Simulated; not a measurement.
Two members of one family (Series SnvinylX3), computed with an electronic-structure code in the gas phase; def2 core potentials for I, Sn, no spin–orbit coupling. Binding counts from free atoms in the multiplicity of their measured ground term, without zero-point energy. A dash marks a value that wasn't run or was left out as unsound. The structures are stationary points that may keep the symmetry of their start. Remarks come from the PBE and PBE0 runs and from stability tests at other levels; not every state was tested. HOMO above LUMO (over both spins in singlets and doublets, within one spin in higher multiplets; at PBE or PBE0), or a gap under 0.15 eV within one spin, warns that the state may not be the lowest or that an electron is smeared out.

First: Sn(vinyl)I3 (singlet, charge 0, PBE-D4/def2-SVP geometry).

Cartesian coordinates in Å:
```
Sn -0.828 -0.079 1.001
C 0.015 -0.089 -0.982
C 1.314 0.162 -1.203
H -0.697 -0.314 -1.795
H 2.031 0.387 -0.395
H 1.729 0.153 -2.228
I 0.409 -1.915 2.581
I -3.475 -0.657 0.846
I -0.499 2.351 2.175
```

```
              level  HOMO (eV)  LUMO (eV)  gap (eV)  vertical triplet (eV)  binding per atom (eV)
    PBE-D4/def2-SVP      -6.40      -3.71      2.69                      –                   3.41
   PBE-D4/def2-TZVP      -6.50      -3.75      2.75                   2.80                   3.40
r2SCAN-D4/def2-TZVP      -6.81      -3.67      3.14                   3.01                   3.32
   PBE0-D4/def2-SVP      -7.58      -3.06      4.52                      –                   3.34
  PBE0-D4/def2-TZVP      -7.64      -3.06      4.58                   3.26                   3.34
```

Remarks: gap within one spin near zero at PBE or PBE0 (triplet).

Second: Sn(vinyl)(NHEt)3 (singlet, charge 0, PBE-D4/def2-SVP geometry).

```xyz
33

Sn    0.083    0.010    0.016
C     2.224    0.185   -0.177
C     2.755    1.299   -0.716
H     2.881   -0.638    0.155
H     2.117    2.133   -1.061
H     3.847    1.427   -0.839
N    -0.597    1.941   -0.269
C    -2.003    2.165   -0.585
C    -2.982    2.001    0.583
H    -0.262    2.588    0.457
H    -2.118    3.187   -1.017
H    -2.283    1.456   -1.394
H    -2.977    0.956    0.961
H    -4.025    2.241    0.282
H    -2.715    2.670    1.429
N    -0.530   -0.990    1.733
C     0.473   -1.583    2.612
C     1.303   -0.603    3.451
H    -1.196   -0.419    2.271
H    -0.032   -2.307    3.296
H     1.157   -2.208    1.992
H     1.881    0.088    2.801
H     2.022   -1.133    4.112
H     0.647    0.017    4.098
N    -0.925   -0.999   -1.473
C    -0.374   -1.095   -2.820
C     0.804   -2.062   -2.996
H    -1.248   -1.910   -1.123
H    -1.191   -1.389   -3.521
H    -0.067   -0.076   -3.145
H     1.669   -1.749   -2.375
H     1.142   -2.111   -4.053
H     0.520   -3.091   -2.685
```

Q: What does the change do? Estimate second minus first.

A: 
```tsv
level	Δ HOMO (eV)	Δ LUMO (eV)	Δ gap (eV)	Δ vertical triplet (eV)	Δ binding per atom (eV)
PBE-D4/def2-SVP	1.74	2.42	0.68	–	0.64
PBE-D4/def2-TZVP	1.64	2.28	0.64	1.16	0.62
r2SCAN-D4/def2-TZVP	1.71	2.38	0.67	0.86	0.61
PBE0-D4/def2-SVP	1.56	2.72	1.16	–	0.64
PBE0-D4/def2-TZVP	1.47	2.54	1.07	0.78	0.62
```

Remarks: gap within one spin near zero at PBE or PBE0 (triplet).

Wall times with 9 to 33 atoms in the input: PBE-D4/def2-SVP single point (2 runs), 3 to 4.9 s each on 2 threads, plus one NVIDIA H100 GPU for one of the runs; PBE0-D4/def2-SVP single point (2 runs), 5.5 to 6.5 s each on 2 threads, plus one NVIDIA H100 GPU for one of the runs; r2SCAN-D4/def2-TZVP single point (4 runs), 6.5 to 19 s each on one NVIDIA H100 GPU, with 2 threads; PBE-D4/def2-TZVP single point (5 runs), 6 to 19 s each on one NVIDIA H100 GPU, with 2 threads; PBE0-D4/def2-TZVP single point (6 runs), 8 to 31 s each on one NVIDIA H100 GPU, with 2 threads; PBE-D4/def2-SVP relaxation (2 runs), 14 to 37 s each on 2 threads, plus one NVIDIA H100 GPU for one of the runs. They ran on 2 threads of AMD EPYC 7R13, plus one NVIDIA H100 GPU for 18 of the runs. The times give a sense of scale, and aren't a controlled comparison. The hosts and some GPUs were shared, so the times are rough. The program was a development build.
